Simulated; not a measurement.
AlBrH$_{4}$OSSi (`[SiH3][O][Al]([SH])[Br]`). The species carries charge 0 and has multiplicity 1.

```xyz
9

Si   -1.077    1.360   -0.323
O    -0.085    0.101   -0.030
Al    1.249   -0.846    0.301
S     1.065   -2.992    0.485
Br    3.269    0.085    0.564
H    -0.808    2.462    0.637
H    -0.868    1.857   -1.708
H    -2.487    0.917   -0.173
H    -0.259   -2.944    0.248
```

Question: What are the harmonic wavenumbers in cm⁻¹ at PBE0-D4/def2-TZVP (finite differences of forces, unscaled)? (Estimate.)

Answer: The calculation gave: 5i, 28, 61, 105, 186, 218, 267, 310, 547, 596, 688, 732, 733, 954, 957, 985, 1144, 2225, 2225, 2227, 2704.

Wall-clock time of a run on this molecule: PBE0-D4/def2-TZVP vibrational analysis, 1.8 min. It ran on 4 threads of Intel Xeon 6975P-C. Shared host; development build.
